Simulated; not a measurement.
Kinetic energies: the exact non-interacting value of the Kohn-Sham orbitals and orbital-free approximations, as 100 (|E| - |E exact|)/|E exact|, negative where the magnitude is too small. Species: Cs [Xe] 6s1; Tl3+ [Xe] 4f14 5d10; Br2+ [Ar] 3d10 4s2 4p3. Method: non-relativistic Kohn-Sham, PBE, spin-polarised, spherical densities, point nucleus; computed with a radial shooting solver on a logarithmic mesh with Libxc functionals. Every spin shell is full or empty, so the densities are truly spherical. Functionals are evaluated on that one density, not self-consistently.

functional            Cs     Tl3+     Br2+
exact (hartree)  7553.42  18959.3  2571.12
Thomas-Fermi       -5.17    -4.60    -5.95
von Weizsacker    -59.72   -64.74   -53.15
TF + vW           +35.11   +30.66   +40.90
APBEK              +0.09    +0.05    +0.10
Thakkar            -0.63    -0.78    -0.49
Pearson            -0.91    -0.83    -1.10
LKT               +18.47   +15.84   +22.06
PG1               +14.48   +12.35   +17.44
DePristo-Kress     -0.13    -0.20    -0.09

Timing: 3 timed runs behind this took 0.2 to 0.3 s of wall time each, on one thread (processor not recorded).
